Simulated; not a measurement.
Reaction (ligand exchange at the Si–C bond): `O[C@@H](F)[Si@H](O)F` + `S[SiH2]Cl` → `O[SiH](F)S[SiH2]Cl` + `OCF`

Calculated with an electronic-structure code (gas phase, PBE0-D4/def2-TZVP geometries, no zero-point term in ΔE). CBS: MP2 limit from def2 TZ/QZ plus the TZ coupled-cluster correction, frozen cores. DFT in def2-TZVPP. B3LYP here is the variant with VWN-RPA as its local correlation; programs differ in this. Each species was taken in one conformer, which may not be the lowest.

```json
{"level": "PBE-D4", "ΔE (kcal/mol)": "-22.5"}
{"level": "B3LYP-D4", "ΔE (kcal/mol)": "-22.9"}
{"level": "ωB97M-V", "ΔE (kcal/mol)": "-22.6"}
{"level": "B2PLYP", "ΔE (kcal/mol)": "-22.5"}
{"level": "r2SCAN", "ΔE (kcal/mol)": "-23.1"}
{"level": "B3LYP", "ΔE (kcal/mol)": "-21.1"}
{"level": "CCSD/def2-TZVPP", "ΔE (kcal/mol)": "-22.8"}
{"level": "CCSD(T)/def2-TZVPP", "ΔE (kcal/mol)": "-23.0"}
```

Problem. What does CCSD(T)/CBS give? (Best estimate.)

Solution. The program gave: -23.6 kcal/mol. The listed levels differ from it by 1.1, 0.7, 1.0, 1.1, 0.5, 2.5, 0.8, 0.6 kcal/mol.

Largest T1 diagnostic among the species: 0.012.

From PBE to PBE0 (25 % exact exchange), in def2-TZVPP and without D4, ΔE moves by −1.5 kcal/mol. The D4 term adds −1.8 kcal/mol with B3LYP and −1.0 kcal/mol with PBE0; it sums over pairs of atoms, weighted by their polarisabilities, and B3LYP, whose exchange is more repulsive, gets the larger term.

CCSD(T)/CBS has its own doubt, a few kJ/mol and more with outer-core shells, so smaller differences from it don't rank the levels.

Wall-clock times of runs on species here (6 to 10 atoms): PBE-D4/def2-TZVPP single point (4 runs), 0.85 to 4.2 s each on 2 to 4 threads, plus one NVIDIA H100 GPU for one of the runs; PBE0-D4/def2-TZVP vibrational analysis (3 runs), 24 s to 1.9 min each on 2 to 4 threads. They ran on AMD EPYC 7R13 or Arm Neoverse V1 (where recorded). Some hosts and some GPUs were shared, so the times are rough. The program was a development build.
